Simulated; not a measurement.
Charge is removed step by step from the 4p3/2 level of Mo3+, starting from [Ar] 3d10 4s2 4p(1/2: 2, 3/2: 4) 4d3. Code: a radial shooting solver on a logarithmic mesh with Libxc functionals. Model: Dirac Kohn-Sham, PBEsol, spin-unpolarised, spherical densities, point nucleus; open shells fill j = l - 1/2 first. At the starting occupation the eigenvalue is -69.036 eV. Estimate the energy to remove one whole electron from this level, the eigenvalue at the end, and how far E(n) bends from a straight line.

Answer. Delta-SCF 77.052 eV; final eigenvalue -85.239 eV; the deviation from the straight line is -2.026 eV at 0.5 electron removed, the largest on the grid computed. Slater's transition state (half an electron removed) gives 77.010 eV. Integrating minus the eigenvalue over the occupation (Janak's theorem) gives 77.052 eV. The mean slope of the eigenvalue, de/dn, is 16.2 eV per electron.

Run times: 9 timed runs behind this needed 0.14 to 0.15 s of wall time each (median 0.15 s), on one thread (processor not recorded).
